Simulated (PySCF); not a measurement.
Excitations are Tamm–Dancoff values on a coarser integration grid. The basis has no diffuse functions, so Rydberg states are missing or too high.

## CH3B3 (charge 0, multiplicity 1)

Level of theory: PBE0-D3(BJ)/def2-TZVP (PySCF 2.14.0). In this run the bonds changed from the drawn structure B1=CBB1.

```json
{
 "HOMO": "-7.41 eV",
 "dipole_moment": "0.62 D",
 "LUMO": "-2.65 eV",
 "HOMO–LUMO gap": "4.76 eV",
 "S1 excitation (TDA)": "2.99 eV",
 "S1 oscillator strength": "0.000",
 "T1 excitation (TDA)": "2.39 eV",
 "S1–T1 gap (TDA)": "0.60 eV",
 "vertical ionisation energy (Delta-SCF)": "9.62 eV",
 "total_energy": "-3108.88 eV",
 "cost": "very roughly 60 core-seconds"
}
```

Bond lengths (Å): B1–C2 1.415, B1–B3 1.722, B1–B4 1.550, C2–B3 1.504, C2–H5 1.075, B3–B4 1.742, B3–H6 1.190, B4–H7 1.178. Angles (°): C2–B1–B3 56.3, C2–B1–B4 120.3, B3–B1–B4 64.1, B1–C2–B3 72.3, B1–C2–H5 149.2, B3–C2–H5 138.5, B1–B3–C2 51.5, B1–B3–B4 53.1, B1–B3–H6 178.5, C2–B3–B4 104.6, C2–B3–H6 130.0, B4–B3–H6 125.3, B1–B4–B3 62.8, B1–B4–H7 159.3, B3–B4–H7 137.9.
Charge 0, spin multiplicity 1.
